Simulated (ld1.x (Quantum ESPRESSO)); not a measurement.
# Scattering properties, TM potential for K

```json
{"Element": "potassium", "Generator": "ld1.x (Quantum ESPRESSO) 7.5", "Type": "norm-conserving Troullier–Martins (Kleinman–Bylander form)", "Functional": "PBE", "Relativity": "scalar-relativistic", "Frozen core": "[Ne]", "Valence charge": "9", "Reference configuration": "3s2 3p6 3d0.5 4s0.5 4p0", "Partial waves": "3p (bound): rc 1.70 bohr; 3d (bound): rc 4.20 bohr; 4f channel at 0.25 Ry: rc 4.00 bohr; 3s (bound): rc 1.50 bohr", "Local potential": "the s channel", "Core correction": "Bessel-smoothed model core, default radius (core density twice the valence density)"}
```

Occupied shells without a wave of their own: 4s. They enter only through the test configuration that unscreens the potential, and ld1.x also counts them in the model core charge.

The phase is arctan(r·u′/u) with u = r·R(r), unwrapped; energies in Ry, scanned from -5 to 5 Ry. A pole is an energy at which the radial function vanishes at the test radius. The pseudo phase is shifted by a multiple of π to meet the all-electron one at the reference energy, and phase errors are pseudo minus all-electron; the curves can meet again beyond the range given. Levels narrower than the energy grid can be missing from the lists of poles.

```csv
channel,radius (bohr),reference energy (Ry),"poles, all-electron","poles, pseudo",unbroken range about the reference energy with phases within 0.05 rad,phase error 1 Ry above the reference energy (rad)
s,4.54,-2.67,"0.32, 2.92","0.30, 2.78",below -0.3,-0.000
p,4.54,-1.46,"-1.44, 0.75, 3.42","-1.44, 0.74, 3.33",below 1.6,-0.000
d,4.54,-0.03,"0.20, 1.60, 4.18","0.22, 2.08",below 0.4,+0.507
f,4.54,0.25,"1.59, 3.90","1.62, 4.82",below 2.2,+0.004
```

ld1.x takes every shell without a wave as core, so the model core holds the 4s electrons as well and exchange and correlation see them twice. This cancels in the reference configuration, but the file is broken for other ones, and its errors say nothing about a proper core correction.

Phases in the d channel:

```csv
E (Ry),all-electron,pseudo
-5.00,1.472,1.472
-4.74,1.470,1.470
-4.48,1.467,1.467
-4.22,1.464,1.464
-3.96,1.460,1.460
-3.70,1.456,1.456
-3.44,1.452,1.452
-3.18,1.447,1.447
-2.92,1.442,1.442
-2.66,1.436,1.436
-2.40,1.429,1.429
-2.14,1.420,1.420
-1.88,1.410,1.410
-1.62,1.398,1.398
-1.36,1.382,1.382
-1.10,1.361,1.361
-0.84,1.331,1.331
-0.58,1.282,1.283
-0.32,1.179,1.180
-0.06,0.654,0.655
0.20,-1.562,-1.540
0.46,-1.939,-1.860
0.72,-3.000,-2.340
0.98,-4.333,-3.849
1.24,-4.582,-4.413
1.50,-4.684,-4.573
1.76,-4.753,-4.651
2.02,-4.822,-4.702
2.28,-4.923,-4.743
2.54,-5.188,-4.784
2.80,-6.709,-4.832
3.06,-7.538,-4.908
3.32,-7.701,-5.082
3.58,-7.771,-6.005
3.84,-7.814,-7.428
4.10,-7.846,-7.669
4.36,-7.874,-7.756
4.62,-7.902,-7.804
4.88,-7.936,-7.838
```

Time and hardware: the calculation behind this took 3 s of wall time on one thread (processor not recorded).
